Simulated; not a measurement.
Born–Oppenheimer molecular dynamics of F2GeH2 (5 atoms, charge 0, multiplicity 1). It starts at the highest image of a converged band. Of that band: Neighbouring images differ by up to 1.7 eV, so the band resolves the path poorly. A vibrational analysis at the climbing image gives one clearly imaginary mode, 1302i cm⁻¹: a first-order saddle point.

Level of theory: RKS B3LYP-D4/def2-SVP.

```yaml
ensemble: NVE (velocity Verlet)
time_step: 0.5 fs
steps_asked: 200
starting_velocities_drawn_for: 300 K
seed: 11306
```

First frame:

```xyz
5
Properties=species:S:1:pos:R:3
Ge 0.239 -0.090 -0.339
F 0.941 0.016 1.539
H 1.661 0.071 0.453
F -0.759 1.338 -0.465
H -0.827 -1.228 -0.300
```

Task: What does the run give?

Result: The run went to its last step.

```
steps done                                               : 200
time covered                                             : 100 fs
mean temperature over the second half                    : 1924 K
spread of the potential energy over the second half      : 21.8 meV per atom
mean potential energy of the second half above the start : -126.0 meV per atom
```

The conserved energy stayed within 0.25 meV per atom of its start (net change 0.077 meV per atom), so the integration is sound. The system heated up, since it started high on the potential surface and ran downhill. A run of 0.1 ps of so small a system gives no equilibrium averages. The orbitals stay closed-shell, which can raise the energy where a bond breaks towards radicals; this wasn't checked here.

Task: What happens to the structure?

Result: The step under study would form F2–H3 and break Ge1–F2, Ge1–H3. These pairs go: F2–H3 1.30 → 0.96 Å, Ge1–F2 2.01 → 4.33 Å, Ge1–H3 1.64 → 3.48 Å. In the last frame they stand as after the step (other bonds may differ from the relaxed reactants and products). It ends as FGeH + FH. Pairs count as bonded within 1.25 times the sum of covalent radii (0.12 Å more for H–H). The details hang on the random start.

Task: How do temperature and energy run in time?

Result: 
```
time (fs)  T (K)  potential energy less start (eV)  conserved less start (meV/atom)
      0.0    300                             0.000                             0.00
      5.0    330                            -0.011                             0.07
     10.0   1073                            -0.300                            -0.07
     15.0   1715                            -0.549                            -0.04
     20.0   2268                            -0.763                             0.02
     25.0   2369                            -0.802                             0.09
     30.0   2446                            -0.832                            -0.05
     35.0   2339                            -0.791                            -0.17
     40.0   2178                            -0.729                            -0.13
     45.0   1985                            -0.653                             0.03
     50.0   1888                            -0.615                             0.12
     55.0   2133                            -0.711                            -0.09
     60.0   2306                            -0.779                            -0.19
     65.0   2312                            -0.781                            -0.10
     70.0   2191                            -0.733                             0.05
     75.0   1892                            -0.617                             0.11
     80.0   1852                            -0.602                            -0.10
     85.0   1774                            -0.573                            -0.22
     90.0   1617                            -0.511                            -0.05
     95.0   1480                            -0.457                             0.16
    100.0   1477                            -0.456                             0.08
```

The run took 3.7 min on 2 threads of Arm Neoverse V1 (shared host), peak memory 0.13 GiB.
